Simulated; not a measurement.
Reactions of `CC[Si]O`.

Isolated molecules relaxed with PBE0-D4/def2-TZVP; ΔE leaves out vibrations. CBS: MP2 limit from def2 TZ/QZ plus the TZ coupled-cluster correction, frozen cores. This one scheme is used for every species. DFT in def2-TZVPP. def2 core potentials past Kr. For Br, In outer-core shells are correlated without core-valence functions, which leaves a few kJ/mol of doubt a bond. Scalar relativity is left out up to krypton. Each species was taken in one conformer, which may not be the lowest.

| reaction | CCSD(T)/CBS(def2) (kJ/mol) |
| --- | --- |
| `CC[Si]O` + tert-butylamine → `CCNC(C)(C)C` + `O[SiH]` | 75 |
| `CC[Si]O` + `N[Si](N)(F)Cl` → `CC[Si]Cl` + `N[Si](N)(O)F` | ? |
| `CC[Si]O` + tert-butanol → `CC(C)(C)O[Si]O` + ethane | ? |
| `CC[Si]O` + `[Br][InH2]` → `O[Si]Br` + `C[CH2][InH2]` | 21 |
| `CC[Si]O` + `CB(F)O[SiH3]` → `CC[Si]C` + `OB(F)O[SiH3]` | 27 |
| `CC[Si]O` + `CNCOC` → `CO[Si]O` + `CCCNC` | -178 |
| `CC[Si]O` + H₂S → `O[Si]S` + ethane | -112 |
| `CC[Si]O` + `O[SiH](F)S` → `CO[SiH](F)S` + `C[Si]O` | 50 |
| `CC[Si]O` + dimethylamine → `CN(C)[Si]O` + ethane | ? |
| `CC[Si]O` + `C[NH][AlH2]` → `O[SiH]` + `CC[N](C)[AlH2]` | 63 |

(1) Fill in the missing values. (Best estimate.)

Largest T1 diagnostic: 0.016, for `O[SiH]`.

## Answers

(1) Computed: `CC[Si]O` + `N[Si](N)(F)Cl` → `CC[Si]Cl` + `N[Si](N)(O)F`: -8.3 kJ/mol; `CC[Si]O` + tert-butanol → `CC(C)(C)O[Si]O` + ethane: -163.9 kJ/mol; `CC[Si]O` + dimethylamine → `CN(C)[Si]O` + ethane: -127.7 kJ/mol.

Wall times of runs on species here (3 to 22 atoms): PBE0-D4/def2-TZVPP single point (28 runs), 0.25 to 13 s each on 2 to 4 threads, plus one NVIDIA H100 GPU for 2 of the runs; PBE0-D4/def2-TZVP vibrational analysis (25 runs), 2.9 s to 5.1 min each on 2 to 4 threads. They ran on various AMD EPYC, Arm Neoverse and Intel Xeon processors (where recorded). Some hosts and some GPUs were shared with other jobs. The program was a development build.
